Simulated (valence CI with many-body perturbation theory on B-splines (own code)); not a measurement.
# Rn XLV: E2, M1 decay

Calculated by configuration interaction combined with many-body perturbation theory (CI+MBPT): six valence electrons over a frozen Dirac-Fock core [Kr], a basis of 7 s, 7 p, 8 d, 6 f, 4 g, 1 h functions for each j, with the one-electron correlation potential Σ1 (screened to all orders), the two-electron term Σ2, the three-electron term Σ3, Breit, model QED; selected single and double excitations, second order for the rest, scaled by the run's own slope (own B-spline code, finite nucleus).

The last digits are not significant, and no measured levels were compared; by estimate large intervals hold to a few tenths of a per cent, small ones and those within an open d or f shell to about a per cent. Among the levels kept, up to 700 cm⁻¹ of a level comes from second order outside the variational space, and about a tenth of that is noise between levels of different J, which matters for small intervals. The list stops below the first excitations out of the core. Only levels of the ground parity were solved; by the run's estimate the other parity begins above the list, which can be wrong where configurations are misplaced.

Lines 51 to 100 of 109 in falling wavelength, among levels below 1322500 cm⁻¹, chosen from the decays that carry over 1 % of a level's rate. Wavelengths and rates use the calculated energies. Electric multipoles are in the length gauge with retardation, E1 and E2 with the static RPA response of the core. M1 uses the relativistic operator with retardation. Weak lines are less certain than strong ones. Lines between different terms over intervals too small for the method are left out, as are lines whose strength nearly cancels. The highest levels of a list are the least certain.

Levels are named by their leading jj configuration (3d3/2^4 stands for four electrons in 3d with j = 3/2), which in mixed levels can hold well under half, so a name can repeat and another be missing. Letters in brackets count levels of one name in rising energy.

```tsv
λ vac (Å)	Upper	Lower	Type	A (s⁻¹)	Branch %
309.3	(4d3/2 4d5/2^5) J=4	(4d3/2^2 4d5/2^4) J=3 [b]	M1	2.30e+05	15.6
308.5	(4d3/2^2 4d5/2^4) J=2 [c]	(4d3/2^3 4d5/2^3) J=1 [b]	M1	1.59e+05	17.1
306.7	(4d3/2^3 4d5/2^3) J=5	(4d3/2^4 4d5/2^2) J=4	M1	1.24e+05	99.5
306.0	(4d3/2^2 4d5/2^4) J=4 [b]	(4d3/2^3 4d5/2^3) J=3 [b]	M1	8.88e+04	17.0
304.7	(4d3/2 4d5/2^5) J=1	(4d3/2^2 4d5/2^4) J=0 [a]	M1	4.40e+05	20.2
304.5	(4d3/2^3 4d5/2^3) J=3 [b]	(4d3/2^4 4d5/2^2) J=2	M1	5.45e+04	22.7
304.1	(4d3/2^3 4d5/2^3) J=6	(4d3/2^4 4d5/2^2) J=4	E2	3.60e+01	99.7
303.7	(4d3/2^2 4d5/2^4) J=2 [b]	(4d3/2^3 4d5/2^3) J=3 [b]	M1	1.63e+05	27.7
303.5	(4d3/2^2 4d5/2^4) J=6	(4d3/2^3 4d5/2^3) J=6	M1	2.55e+05	69.8
301.6	(4d3/2^2 4d5/2^4) J=4 [a]	(4d3/2^3 4d5/2^3) J=4 [a]	M1	8.45e+05	79.8
301.0	(4d3/2 4d5/2^5) J=3	(4d3/2^2 4d5/2^4) J=4 [b]	M1	1.62e+05	12.2
301.0	(4d3/2^2 4d5/2^4) J=6	(4d3/2^3 4d5/2^3) J=5	M1	1.10e+05	30.1
300.5	(4d3/2^2 4d5/2^4) J=4 [c]	(4d3/2^3 4d5/2^3) J=3 [c]	M1	2.53e+05	43.7
297.7	(4d3/2^2 4d5/2^4) J=2 [b]	(4d3/2^3 4d5/2^3) J=2 [a]	M1	2.90e+05	49.1
296.3	(4d3/2 4d5/2^5) J=2	(4d3/2^2 4d5/2^4) J=1	M1	3.89e+05	27.5
295.9	(4d3/2^2 4d5/2^4) J=4 [c]	(4d3/2^3 4d5/2^3) J=4 [b]	M1	1.90e+05	32.8
294.7	(4d3/2 4d5/2^5) J=1	(4d3/2^2 4d5/2^4) J=2 [a]	M1	1.72e+06	78.8
293.8	(4d3/2^2 4d5/2^4) J=3 [a]	(4d3/2^3 4d5/2^3) J=4 [a]	M1	3.47e+05	35.1
289.1	(4d3/2^2 4d5/2^4) J=3 [a]	(4d3/2^3 4d5/2^3) J=3 [a]	M1	4.14e+05	41.8
289.0	(4d3/2 4d5/2^5) J=4	(4d3/2^2 4d5/2^4) J=5	M1	4.59e+05	31.1
286.4	(4d3/2^2 4d5/2^4) J=5	(4d3/2^3 4d5/2^3) J=4 [a]	M1	3.44e+04	5.7
285.8	(4d3/2 4d5/2^5) J=3	(4d3/2^2 4d5/2^4) J=3 [b]	M1	1.49e+05	11.2
280.5	(4d3/2^3 4d5/2^3) J=3 [b]	(4d3/2^4 4d5/2^2) J=4	M1	1.83e+05	76.1
279.9	(4d3/2^2 4d5/2^4) J=4 [b]	(4d3/2^3 4d5/2^3) J=5	M1	3.54e+05	68.0
279.3	(4d3/2^3 4d5/2^3) J=0	(4d3/2^4 4d5/2^2) J=2	E2	2.32e+03	27.6
275.1	(4d3/2^2 4d5/2^4) J=1	(4d3/2^3 4d5/2^3) J=1 [a]	M1	3.12e+05	37.3
275.0	(4d3/2 4d5/2^5) J=4	(4d3/2^2 4d5/2^4) J=4 [a]	M1	7.70e+05	52.1
274.2	(4d5/2^6) J=0	(4d3/2 4d5/2^5) J=1	M1	2.71e+06	99.6
269.0	(4d3/2^2 4d5/2^4) J=3 [b]	(4d3/2^3 4d5/2^3) J=4 [a]	M1	6.13e+04	9.0
267.8	(4d3/2 4d5/2^5) J=2	(4d3/2^2 4d5/2^4) J=3 [a]	M1	5.17e+05	36.5
267.7	(4d3/2^2 4d5/2^4) J=2 [c]	(4d3/2^3 4d5/2^3) J=3 [b]	M1	3.54e+04	3.8
264.7	(4d3/2^3 4d5/2^3) J=1 [b]	(4d3/2^4 4d5/2^2) J=2	M1	2.36e+04	8.6
263.7	(4d3/2^2 4d5/2^4) J=2 [b]	(4d3/2^3 4d5/2^3) J=1 [a]	M1	9.81e+03	1.7
263.0	(4d3/2^2 4d5/2^4) J=2 [c]	(4d3/2^3 4d5/2^3) J=2 [a]	M1	4.14e+04	4.5
262.2	(4d3/2 4d5/2^5) J=3	(4d3/2^2 4d5/2^4) J=3 [a]	M1	4.99e+05	37.5
261.4	(4d3/2^3 4d5/2^3) J=2 [b]	(4d3/2^4 4d5/2^2) J=2	M1	5.52e+04	88.3
258.5	(4d3/2^3 4d5/2^3) J=3 [c]	(4d3/2^4 4d5/2^2) J=2	M1	8.23e+04	52.1
256.3	(4d3/2 4d5/2^5) J=3	(4d3/2^2 4d5/2^4) J=4 [a]	M1	1.09e+05	8.1
255.6	(4d3/2^2 4d5/2^4) J=4 [c]	(4d3/2^3 4d5/2^3) J=3 [b]	M1	7.60e+03	1.3
253.4	(4d3/2^2 4d5/2^4) J=2 [d]	(4d3/2^3 4d5/2^3) J=3 [c]	M1	1.42e+05	27.0
253.1	(4d3/2^2 4d5/2^4) J=4 [b]	(4d3/2^3 4d5/2^3) J=3 [a]	M1	4.37e+04	8.4
251.5	(4d3/2^2 4d5/2^4) J=2 [b]	(4d3/2^3 4d5/2^3) J=3 [a]	M1	8.92e+04	15.1
250.6	(4d3/2^2 4d5/2^4) J=2 [d]	(4d3/2^3 4d5/2^3) J=2 [b]	M1	2.85e+04	5.4
247.7	(4d3/2^2 4d5/2^4) J=2 [d]	(4d3/2^3 4d5/2^3) J=1 [b]	M1	1.62e+05	30.8
245.2	(4d3/2 4d5/2^5) J=2	(4d3/2^2 4d5/2^4) J=2 [a]	M1	1.84e+05	13.0
244.0	(4d3/2^3 4d5/2^3) J=4 [b]	(4d3/2^4 4d5/2^2) J=4	M1	1.00e+04	73.8
244.0	(4d3/2^3 4d5/2^3) J=4 [b]	(4d3/2^4 4d5/2^2) J=4	E2	5.63e+02	4.1
243.5	(4d3/2^3 4d5/2^3) J=2 [b]	(4d3/2^4 4d5/2^2) J=4	E2	1.05e+03	1.7
241.0	(4d3/2^3 4d5/2^3) J=3 [c]	(4d3/2^4 4d5/2^2) J=4	M1	7.44e+04	47.0
240.5	(4d3/2 4d5/2^5) J=3	(4d3/2^2 4d5/2^4) J=2 [a]	M1	3.67e+04	2.8
```

Timing: the calculation behind this took 17 min (wall time) on one thread of Intel Xeon at 2.3 GHz. The host was shared, so the time is rough.
